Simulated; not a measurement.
CH4FNSi can be A, `F[SiH]1CN1`, or B, `FC1N[SiH2]1`.

Gas-phase electronic energies from the program, PBE0-D4/def2-TZVP geometries. CBS: MP2 limit from def2 TZ/QZ plus the TZ coupled-cluster correction, frozen cores. Functionals use def2-TZVPP.

Q: Which isomer does CCSD(T)/CBS put lower? Give the gap. (Best estimate.)

A: the program gave: A, by 49.9 kcal/mol.

Q: Give E(B) − E(A) in kcal/mol with LDA (SPW92), CCSD(T)/def2-TZVPP, r2SCAN-D4, ωB97M-V, B2PLYP, CCSD(T)/def2-SVP, PBE-D4. (Estimate.)

A: The calculation gave: LDA (SPW92) 42.9, CCSD(T)/def2-TZVPP 49.1, r2SCAN-D4 47.3, ωB97M-V 47.9, B2PLYP 48.8, CCSD(T)/def2-SVP 42.1, PBE-D4 43.8. None reverses the order clearly.

Q: Does the order hold for the free energy at 298.15 K (harmonic terms from PBE0-D4)? (An estimate is asked.)

A: The calculation gave: Yes: G(B) − G(A) = +48.3 kcal/mol.

Largest T1 diagnostic: 0.013.

At CCSD(T), def2-SVP lies −7.8 kcal/mol from the extrapolated value and def2-TZVPP −0.8 kcal/mol. From r2SCAN to r2SCAN0 (25 % exact exchange), in def2-TZVPP and without D4, E(B) − E(A) moves by +1.2 kcal/mol.

Wall times of runs on species here (8 atoms): CCSD(T)/def2-SVP single point (2 runs), 1.9 to 2.5 s each; PBE0-D4/def2-TZVP vibrational analysis (2 runs), 79 to 98 s each. They ran on 2 threads of Arm Neoverse V1 or Arm Neoverse V2. The hosts were shared with other jobs. The program was a development build.
